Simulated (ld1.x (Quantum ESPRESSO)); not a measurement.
Pr (Z = 59): ultrasoft pseudisation with revPBE, fully relativistic reference atom.

ld1.x (Quantum ESPRESSO) 7.5 input, shortened:

```
&input
   title='Pr', zed=59., rel=2, dft='REVPBE', iswitch=3,
   config='[Xe] 4f2 5d1 6s2 6p0', rel_dist='average'
 /
 &inputp
   pseudotype=3, tm=.true., lloc=-1, rcloc=2.60,
   nlcc=.false.,
   which_augfun='PSQ', rmatch_augfun_nc=.true.
 /
6
5S  1  0   2.00   0.00  2.35  3.05  0.0
6S  2  0   2.00   0.00  2.35  3.05  0.0
5P  2  1   6.00   0.00  2.25  2.45  0.0
6P  3  1   0.00   0.00  2.25  2.45  0.0
5D  3  2   1.00   0.00  2.85  3.05  0.0
5D  3  2   0.00   2.15  2.85  3.05  0.0
 &test
   configts(1)='5s2 5p6 5d1 6s2 6p0'
 /
```

Open shells are filled in proportion to 2j + 1 (rel_dist='average').

All-electron outer shells of the reference configuration (revPBE, scalar-relativistic, ld1.x):

```json
{"shell": "4d", "level (eV)": "-116.88", "outermost node (bohr)": "0.30", "outermost maximum (bohr)": "0.64"}
{"shell": "5s", "level (eV)": "-42.16", "outermost node (bohr)": "0.73", "outermost maximum (bohr)": "1.35"}
{"shell": "5p", "level (eV)": "-23.97", "outermost node (bohr)": "0.79", "outermost maximum (bohr)": "1.51"}
{"shell": "4f", "level (eV)": "-6.19", "outermost node (bohr)": "–", "outermost maximum (bohr)": "0.68"}
{"shell": "6s", "level (eV)": "-3.76", "outermost node (bohr)": "1.78", "outermost maximum (bohr)": "3.71"}
{"shell": "5d", "level (eV)": "-2.96", "outermost node (bohr)": "0.90", "outermost maximum (bohr)": "2.11"}
{"shell": "6p", "level (eV)": "-1.33", "outermost node (bohr)": "2.11", "outermost maximum (bohr)": "4.82"}
```

Results:

```json
{
  "Configuration tests": "test run stopped at test 1 of 7 (negative rho)",
  "Lowest eigenvalue of the overlap operator": "-0.68 (p1/2 channel); it is negative, so in a basis up to 400 Ry S is not positive definite and the file is unfit for use",
  "Density cutoff estimated by the generator": "85 Ry"
}
```

The ghost test of this file was not conclusive. Its overlap operator is not positive definite in a basis up to 400 Ry (lowest eigenvalue p1/2 -0.68, p3/2 -0.17), so the file is unfit for use: the generalised eigenproblem breaks down once the basis is large enough, and its test numbers describe a broken file.

Generation and tests took about 1.8 s on one core of a shared server CPU.
